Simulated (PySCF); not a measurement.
Someone meant to run B3LYP/3-21G (PySCF) on C$_{3}$H$_{4}$BF$_{2}$N, singlet, at a GFN2-xTB geometry.

Here is a job for PySCF.
```python
from pyscf import gto, scf, dft

mol = gto.M(
    atom='''
C    -2.371127   -0.350563   -0.082786
N    -0.953455   -0.155172   -0.033025
C     0.051858   -1.224842    0.024751
C     1.114653   -0.426079    0.049915
F     2.420253   -0.725795    0.104671
B     0.065600    0.807391   -0.012557
F     0.020514    2.117887   -0.038647
H    -2.861046    0.620150   -0.119307
H    -2.651820   -0.923869   -0.972106
H    -2.718704   -0.890818    0.803595
H    -0.161458   -2.276134    0.036284
''',
    basis='3-21g',
    charge=0,
    spin=0,
    verbose=4,
)

mf = dft.RKS(mol)
mf.functional = 'b3lyp'
mf.kernel()
```

Output, abridged:

```
PySCF version 2.14.0

[INPUT] verbose = 4
[INPUT] num. atoms = 11
[INPUT] num. electrons = 52
[INPUT] charge = 0
[INPUT] spin (= nelec alpha-beta = 2S) = 0
[INPUT] symmetry False subgroup None
[INPUT] Mole.unit = angstrom
[INPUT] Symbol           X                Y                Z      unit          X                Y                Z       unit  Magmom
[INPUT]  1 C     -2.371127000000  -0.350563000000  -0.082786000000 AA   -4.480780636562  -0.662468059406  -0.156442866948 Bohr   0.0
[INPUT]  2 N     -0.953455000000  -0.155172000000  -0.033025000000 AA   -1.801768822097  -0.293232582201  -0.062408205264 Bohr   0.0
[INPUT]  3 C      0.051858000000  -1.224842000000   0.024751000000 AA    0.097997417368  -2.314615925865   0.046772611309 Bohr   0.0
[INPUT]  4 C      1.114653000000  -0.426079000000   0.049915000000 AA    2.106388893925  -0.805172617429   0.094325679508 Bohr   0.0
[INPUT]  5 F      2.420253000000  -0.725795000000   0.104671000000 AA    4.573615322157  -1.371553772579   0.197799523184 Bohr   0.0
[INPUT]  6 B      0.065600000000   0.807391000000  -0.012557000000 AA    0.123966033771   1.525747865439  -0.023729290946 Bohr   0.0
[INPUT]  7 F      0.020514000000   2.117887000000  -0.038647000000 AA    0.038765841719   4.002226392777  -0.073032245536 Bohr   0.0
[INPUT]  8 H     -2.861046000000   0.620150000000  -0.119307000000 AA   -5.406593369782   1.171913656149  -0.225457554743 Bohr   0.0
[INPUT]  9 H     -2.651820000000  -0.923869000000  -0.972106000000 AA   -5.011213531644  -1.745859384976  -1.837014104046 Bohr   0.0
[INPUT] 10 H     -2.718704000000  -0.890818000000   0.803595000000 AA   -5.137605973760  -1.683402046833   1.518574465070 Bohr   0.0
[INPUT] 11 H     -0.161458000000  -2.276134000000   0.036284000000 AA   -0.305111400620  -4.301269882811   0.068566822704 Bohr   0.0

nuclear repulsion = 273.249070552013
number of shells = 43
number of NR pGTOs = 117
number of NR cGTOs = 71
basis = 3-21g
ecp = {}

******** <class 'pyscf.dft.rks.RKS'> ********
method = RKS
initial guess = minao
damping factor = 0
level_shift factor = 0
DIIS = <class 'pyscf.scf.diis.CDIIS'>
diis_start_cycle = 1
diis_space = 8
diis_damp = 0
SCF conv_tol = 1e-09
SCF conv_tol_grad = None
SCF max_cycles = 50
direct_scf = True
direct_scf_tol = 1e-13
XC library pyscf.dft.libxc version 7.1.2
    S. Lehtola, C. Steigemann, M. J. T. Oliveira, and M. A. L. Marques,  SoftwareX 7, 1–5 (2018)
XC functionals = LDA,VWN
    P. A. M. Dirac,  Math. Proc. Cambridge Philos. Soc. 26, 376 (1930)
    F. Bloch,  Z. Phys. 57, 545 (1929)
    S. H. Vosko, L. Wilk, and M. Nusair,  Can. J. Phys. 58, 1200 (1980)
radial grids:
    Treutler-Ahlrichs [JCP 102, 346 (1995); DOI:10.1063/1.469408] (M4) radial grids

becke partition: Becke, JCP 88, 2547 (1988); DOI:10.1063/1.454033
pruning grids: <function nwchem_prune>
grids dens level: 3
symmetrized grids: False
atomic radii adjust function: <function treutler_atomic_radii_adjust>
small_rho_cutoff = 0
<class 'pyscf.dft.rks.RKS'> does not have attributes  functional
Set gradient conv threshold to 3.16228e-05
Initial guess from minao.
tot grids = 138064
init E= -391.584197464874
  HOMO = -0.231058183796663  LUMO = -0.120017992845488  gap/eV = 3.02156
cycle= 1 E= -390.774660954694  delta_E= 0.81  |g|= 0.528  |ddm|= 3.52
  HOMO = -0.11415817549751  LUMO = -0.046703665829591  gap/eV = 1.83553
cycle= 2 E= -390.657969883472  delta_E= 0.117  |g|=    1  |ddm|= 1.53
  HOMO = -0.141941616867662  LUMO = -0.0485694611356622  gap/eV = 2.54079
cycle= 3 E= -390.8268127591  delta_E= -0.169  |g|= 0.116  |ddm|= 0.987
  HOMO = -0.155084144440225  LUMO = -0.0630369795847603  gap/eV = 2.50473
cycle= 4 E= -390.829614429897  delta_E= -0.0028  |g|= 0.0511  |ddm|= 0.191
  HOMO = -0.154023955514269  LUMO = -0.0629923226779097  gap/eV = 2.47710
cycle= 5 E= -390.829895717341  delta_E= -0.000281  |g|= 0.0352  |ddm|= 0.0924
  HOMO = -0.153731684329065  LUMO = -0.0623011163379825  gap/eV = 2.48795
cycle= 6 E= -390.830227118605  delta_E= -0.000331  |g|= 0.00738  |ddm|= 0.0464
  HOMO = -0.153698025925044  LUMO = -0.0619765946992912  gap/eV = 2.49587
cycle= 7 E= -390.83024186804  delta_E= -1.47e-05  |g|= 0.00147  |ddm|= 0.00881
  HOMO = -0.153641000388834  LUMO = -0.061981901509272  gap/eV = 2.49417
cycle= 8 E= -390.830242194708  delta_E= -3.27e-07  |g|= 0.000642  |ddm|= 0.00173
  HOMO = -0.153701305230464  LUMO = -0.0620145793800844  gap/eV = 2.49492
cycle= 9 E= -390.830242285722  delta_E= -9.1e-08  |g|= 0.000194  |ddm|= 0.000753
  HOMO = -0.153697506570426  LUMO = -0.0620198480302592  gap/eV = 2.49468
cycle= 10 E= -390.830242292424  delta_E= -6.7e-09  |g|= 3.54e-05  |ddm|= 0.000206
  HOMO = -0.153696623270106  LUMO = -0.0620169690730665  gap/eV = 2.49473
cycle= 11 E= -390.830242292654  delta_E= -2.3e-10  |g|= 1.33e-05  |ddm|= 4.94e-05
  HOMO = -0.153697382984238  LUMO = -0.0620179393619837  gap/eV = 2.49472
Extra cycle  E= -390.830242292595  delta_E= 5.96e-11  |g|= 2.02e-05  |ddm|= 3.63e-05
converged SCF energy = -390.830242292595
```

Problem. Why isn't this the intended calculation, and what should change?

Solution. The functional was set on a name that is no attribute, so the default LDA ran. The run ends without an error, but with the wrong result: -390.83024 Eh against -393.85523 Eh for the correct input (3.02 Eh). Signs: functional in use LDA,VWN in place of b3lyp. Mend: mf.xc.
```diff
 mf = dft.RKS(mol)
-mf.functional = 'b3lyp'
+mf.xc = 'b3lyp'
 mf.kernel()
```
